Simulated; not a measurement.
All-electron atom: Fr4+ in [Hg] 6p3. Calculated with a radial shooting solver on a logarithmic mesh with Libxc functionals: scalar-relativistic Kohn-Sham, Wu-Cohen GGA, spin-unpolarised, spherical densities, finite nucleus; Fermi nuclear charge, rms radius 5.6951 fm.

Local quantities along the radius. ELF = 1/(1 + alpha^2) is the electron localisation function; alpha = (tau - tau_W)/tau_unif compares the Pauli kinetic energy density with that of the uniform gas; r v_xc is r times the local exchange-correlation potential (hartree bohr); 4 pi r^2 rho is in e/bohr; s = |grad rho|/(2 (3 pi^2)^(1/3) rho^(4/3)) is the reduced gradient. tau is taken from the large components.

r (bohr)	ELF	alpha	r v_xc	4 pi r^2 rho	s
0.0006726	1.000	0.01945	-0.1173	9.461	1.139
0.0007893	1.000	0.02025	-0.1282	11.89	1.042
0.0009189	1.000	0.02119	-0.1395	14.71	0.9616
0.001078	1.000	0.02241	-0.1524	18.34	0.8888
0.001255	0.999	0.02385	-0.1660	22.49	0.8296
0.001473	0.999	0.02574	-0.1818	27.73	0.7769
0.001715	0.999	0.02799	-0.1984	33.62	0.7351
0.002013	0.999	0.03100	-0.2179	40.85	0.6993
0.002343	0.999	0.03467	-0.2382	48.75	0.6725
0.00275	0.998	0.03971	-0.2616	58.09	0.6513
0.003201	0.998	0.04605	-0.2855	67.84	0.6377
0.003756	0.997	0.05508	-0.3123	78.76	0.6300
0.004373	0.996	0.06692	-0.3390	89.36	0.6290
0.005091	0.993	0.08354	-0.3664	99.64	0.6340
0.005974	0.988	0.1090	-0.3953	109.4	0.6458
0.006955	0.979	0.1451	-0.4220	116.8	0.6629
0.008162	0.960	0.2035	-0.4485	121.9	0.6861
0.009501	0.922	0.2903	-0.4713	123.6	0.7104
0.01115	0.842	0.4340	-0.4923	122.0	0.7324
0.01298	0.709	0.6411	-0.5096	118.0	0.7386
0.01523	0.532	0.9384	-0.5262	112.9	0.7111
0.01773	0.395	1.237	-0.5422	109.5	0.6356
0.02081	0.335	1.408	-0.5625	110.2	0.5083
0.02423	0.365	1.318	-0.5969	117.0	0.3822
0.02843	0.478	1.045	-0.6620	130.6	0.2980
0.0331	0.614	0.7930	-0.7384	146.8	0.2817
0.03853	0.712	0.6361	-0.8086	161.2	0.3134
0.04521	0.742	0.5889	-0.8633	168.0	0.3752
0.05264	0.693	0.6663	-0.8925	163.4	0.4390
0.06177	0.549	0.9059	-0.9030	149.6	0.4760
0.07191	0.397	1.232	-0.9055	136.3	0.4341
0.08439	0.354	1.351	-0.9313	132.7	0.3066
0.09824	0.458	1.088	-1.025	142.0	0.2136
0.1153	0.627	0.7716	-1.150	156.1	0.2249
0.1342	0.708	0.6424	-1.223	158.6	0.3094
0.1575	0.653	0.7283	-1.226	141.0	0.4223
0.1834	0.454	1.097	-1.179	114.0	0.4751
0.2135	0.300	1.529	-1.134	95.71	0.3594
0.2505	0.386	1.262	-1.232	97.03	0.1756
0.2916	0.603	0.8114	-1.395	108.2	0.1705
0.3422	0.715	0.6317	-1.492	109.5	0.2825
0.3984	0.680	0.6857	-1.469	92.16	0.4218
0.4675	0.506	0.9876	-1.358	64.76	0.5463
0.5443	0.333	1.415	-1.246	44.71	0.5338
0.6387	0.363	1.325	-1.224	35.27	0.3826
0.7435	0.558	0.8896	-1.291	32.00	0.3420
0.8726	0.665	0.7096	-1.312	27.56	0.4355
1.016	0.612	0.7960	-1.259	21.03	0.5666
1.192	0.470	1.062	-1.163	14.17	0.6808
1.388	0.378	1.282	-1.077	9.499	0.7223
1.616	0.406	1.210	-1.022	6.578	0.7413
1.896	0.523	0.9559	-0.9734	4.451	0.8606
2.207	0.593	0.8280	-0.9071	2.785	1.149
2.59	0.533	0.9367	-0.7389	1.397	1.736
3.015	0.336	1.407	-0.5028	0.5702	2.731
3.538	0.115	2.777	-0.4843	0.1682	4.748
4.119	0.022	6.693	-0.3781	0.03836	8.957
4.834	0.002	22.17	-0.2213	0.005410	19.83
5.628	0.000	92.48	-0.1102	0.0005416	48.43

On this mesh the ELF has minima near r = 0.021, 0.084, 0.21, 0.54, 1.4 bohr, which separate the shells, and maxima near 0.045 (0.74), 0.13 (0.71), 0.34 (0.71), 0.87 (0.67), 2.2 (0.59).

Self-consistent cycle (total energy in hartree, residual of the potential): 1: -24208.52760, 3e+01; 2: -24236.20997, 1e+01; 3: -24243.43100, 1e+00; 4: -24243.18998, 9e-01; 5: -24243.24282, 4e-02; 6: -24243.24966, 7e-03; 7: -24243.24972, 3e-03; 8: -24243.24976, 1e-03; 9: -24243.24976, 1e-05; 10: -24243.24976, 5e-06; 11: -24243.24976, 5e-06; 12: -24243.24976, 9e-07; 13: -24243.24976, 2e-08.

The run behind this needed 0.21 s (wall time) on one thread (processor not recorded).
